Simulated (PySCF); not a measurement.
AlH4, SMILES [AlH4-], charge -1. Heavy atoms are numbered as in [AlH4-:1]. Hydrogens are named by the atom that carries them.

Coordinates come from a PBE0-D3(BJ)/def2-TZVPD optimisation. The isomer is the one that the SMILES or the coordinates give; other isomers of the formula were not compared.

Calculation: M06-2X/def2-TZVPD (PySCF).

Atomic charges (e), one atom of each kind:

```json
[
 {"atom": "Al1 (AlH4)", "IAO": "0.08", "meta-Löwdin": "-0.11"},
 {"atom": "H on Al1", "IAO": "-0.27", "meta-Löwdin": "-0.22"}
]
```
